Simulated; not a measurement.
Reactions of BFGaH3O (`[BH2][Ga]([OH])[F]`).

Gas-phase electronic energies from the program, PBE0-D4/def2-TZVP geometries. CCSD(T)/CBS is the MP2 limit (def2-TZVPP, def2-QZVPP) plus CCSD(T) − MP2 in def2-TZVPP, frozen cores. This one scheme is used for every species. DFT in def2-TZVPP. No spin–orbit coupling; open shells (•) take unrestricted orbitals. For Ga outer-core shells are correlated without core-valence functions, which leaves a few kJ/mol of doubt a bond. Scalar relativity is left out up to krypton. One conformer a species, not always the lowest. Close contacts that the SMILES don't draw, and that count in the energies: H···Al 1.99 Å in `B[NH][AlH][Cl]`.

| reaction | ωB97X-V (kJ/mol) | r2SCAN-D4 (kJ/mol) | B2PLYP (kJ/mol) | MP2/CBS(def2) (kJ/mol) | CCSD(T)/CBS(def2) (kJ/mol) |
| --- | --- | --- | --- | --- | --- |
| `[BH2][Ga]([OH])[F]` + HCl → `[OH][Ga]([F])[Cl]` + BH₃ | -100 | -100 | -102 | -103 | -96 |
| `[BH2][Ga]([OH])[F]` + `OC1CC1` → `BC1(O)CC1` + `[OH][GaH][F]` | -24 | -41 | -27 | -38 | -28 |
| `[BH2][Ga]([OH])[F]` + H₂ → `[OH][GaH][F]` + BH₃ | -16 | -11 | -18 | -12 | -11 |
| `[BH2][Ga]([OH])[F]` + `OB[SiH2][AlH2]` → `BOB[SiH2][AlH2]` + `[OH][GaH][F]` | -113 | -122 | -120 | -115 | -111 |
| `[BH2][Ga]([OH])[F]` + `[NH2][AlH][Cl]` → `B[NH][AlH][Cl]` + `[OH][GaH][F]` | -120 | -130 | -120 | -124 | -120 |
| `[BH2][Ga]([OH])[F]` → `[BH2]`• + `[OH][Ga][F]`• | 351 | 319 | 329 | 354 | 356 |
| `[BH2][Ga]([OH])[F]` + BH₃ → `[BH2][Ga]([BH2])[F]` + H₂O | 87 | 84 | 92 | 90 | 81 |

Largest T1 diagnostic: 0.018, for `[OH][Ga][F]`•.

Wall times of runs on species here (2 to 12 atoms): PBE0-D4/def2-TZVPP single point (16 runs), 0.05 to 4 s each; r2SCAN-D4/def2-TZVPP single point (16 runs), 0.2 to 8 s each; PBE0-D4/def2-TZVP relaxation (16 runs), 0.15 s to 2.9 min each; PBE0-D4/def2-TZVP vibrational analysis (15 runs), 0.15 s to 2.8 min each. They ran on 2 to 4 threads of various AMD EPYC, Arm Neoverse and Intel Xeon processors (where recorded). Some hosts were shared, and the program was a development build.
